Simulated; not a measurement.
Geometry (Å), basis def2-QZVPP:
```xyz
2

Ag     0.00000     0.00000    -0.67107
Cl     0.00000     0.00000     1.85532
```

Output of a run of the program:

```
WARN dft: RAYON_NUM_THREADS=1 ignored (pool sized by the plan → 1); use --threads N
Functional definition: PBE
integrals: 0.20 GiB planned
1013 factors; integrals over basis functions are off by at most 1.2e-3 eV
mean field: 0.59 GiB planned
mean field evaluation 1: about -16514.8981 eV, gradient 2.2e1 eV
mean field evaluation 2: about -16514.8972 eV, gradient 2.2e1 eV
mean field evaluation 4: about -16515.7702 eV, gradient 1.4e1 eV
mean field evaluation 8: about -16515.8577 eV, gradient 1.2e1 eV
mean field evaluation 16: about -16516.6094 eV, gradient 2.9e0 eV
mean field evaluation 32: about -16516.6111 eV, gradient 4.6e-1 eV
mean field evaluation 64: about -16516.6154 eV, gradient 2.2e-6 eV
mean field evaluation 96: about -16516.6545 eV, gradient 4.7e-1 eV
mean field evaluation 128: about -16512.0086 eV, gradient 2.3e1 eV
mean field evaluation 160: about -16515.5556 eV, gradient 3.7e0 eV
mean field -16516.67063012 eV, -606.9764502554 hartree, gradient 2.7e-6 eV, S^2 2.003025; 13 other end points of the search recorded, 0 dependent functions left out
9 core orbitals not correlated
reference -16477.17462632 eV, -605.5249988871 hartree; 10, 8 occupied and 139, 141 virtual orbitals, 1013 factors
Total energy: -16502.58506740 eV, -606.4588153729 hartree
```

Question: Write an input that produces this run.

Answer: One answer among several that fit: 
```yaml
crystal:
  periodic: [false, false, false]
  atoms:
    - {symbol: Ag, position_ang: [-0.00000000, -0.00000000, -0.67107165]}
    - {symbol: Cl, position_ang: [0.00000000, 0.00000000, 1.85531575]}
basis:
  gaussian:
    orbitals: def2-QZVPP.json
hamiltonian:
  xc: pbe
magnetization: {spin_polarized: true, initial_magnetization: 2}
correlation: {method: rpa, electrons: outside_noble_gas}
``` A basis named .json is the Basis Set Exchange file of that set.

Keys are those of the program.
